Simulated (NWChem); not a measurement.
```csv
,SMILES,formula,geometry optimised at
A,[CH3][Cd][CH3],C2H6Cd,PBE0/def2-SVP
B,C[Se]C,C2H6Se,PBE0/def2-SVP
C,S[Si]Cl,"SiHSCl, singlet",PBE0/def2-SVP
D,C[Te]C,C2H6Te,PBE0/def2-SVP
```

Rank by vertical ionisation energy (ΔSCF), lowest first, as NWChem gives it at PBE/def2-SVP; def2 core potentials past Kr. Flexible species stand in one conformer each, which need not be the lowest.

D (7.69 eV), B (8.17 eV), A (8.76 eV), C (9.17 eV)
